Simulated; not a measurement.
The numbers below are computed, except where a source is named.
Xe+, configuration [Kr] 4d9.5 5s2 5p5 5d0.5 (fractional occupations, a model configuration).

Level of theory: non-relativistic Kohn-Sham, LDA (Slater exchange, Perdew-Wang correlation), spin-unpolarised, spherical densities, point nucleus; relativity is left out, which matters for an element this heavy (a radial shooting solver on a logarithmic mesh with Libxc functionals).

Energy parts (eV):
total: -196658.976
kinetic: 196558.248
electron-nucleus: -466011.223
Hartree: 77556.805
exchange-correlation: -4762.805

Orbitals (lengths in bohr, moments of r in powers of bohr; r(max) is where P^2 peaks; r(90%) holds 90 % of the orbital's charge):
orbital  occ.  eigenvalue (eV)     <r^2>   <1/r>   r(max)  r(90%)
1s          2        -32907.16  0.001061   53.43  0.01866  0.0501
2s          2        -5005.823   0.01722   12.28   0.1030   0.186
2p          6        -4713.904   0.01290   12.30  0.08040   0.167
3s          2        -1034.948    0.1174   4.491   0.2927   0.470
3p          6        -911.1962    0.1119   4.422   0.2791   0.465
3d         10        -680.2820   0.09344   4.296   0.2265   0.441
4s          2        -197.4114    0.6263   1.859   0.6876    1.07
4p          6        -153.3488    0.6831   1.762   0.7038    1.13
4d        9.5         -77.4015    0.8666   1.535   0.7423    1.31
5s          2         -29.6789     3.869  0.7052    1.649    2.68
5p          5         -18.9240     5.194  0.6066    1.845    3.15
5d        0.5          -5.4053     14.76  0.3634    2.765    5.52

The highest occupied level is 5d at -5.405 eV. The electron density at the nucleus is 1.11e+05 e/bohr^3. Summed over all electrons, <r^2> = 56.63 bohr^2, which gives a Langevin (diamagnetic) susceptibility term of -44.9 x 10^-6 cm^3/mol. The density falls to 0.001 e/bohr^3 at r = 4.27 bohr. Virial ratio -V/T = 2.00051.

Run time: the calculation behind this took 0.07 s (wall time) on one thread (processor not recorded).
